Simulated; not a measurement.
System: AsF3, net charge 0, triplet state. 
Coordinates optimised at B3LYP-D3(BJ)/def2-TZVP:
```
As
F 1 1.7268
F 1 1.8030 2 101.27
F 1 1.8030 2 101.27 3 180.00
```
Charge 0, spin multiplicity 3.

Basis-set convergence of Hartree-Fock and CCSD correlation energies (hartree) with the program. Conventions: valence correlation only, UHF/UKS for unpaired electrons, spin-orbit terms neglected. The frozen core is the preceding noble-gas configuration, with the filled d and f shells of earlier blocks. Non-relativistic.

```tsv
basis	functions	E(HF)	E(corr, CCSD)
cc-pVDZ	69	-2532.43327	-0.66304
cc-pVTZ	133	?	?
```

Complete the blanks.


- cc-pVTZ, E(HF): -2532.62563
- cc-pVTZ, E(corr, CCSD): -0.87663
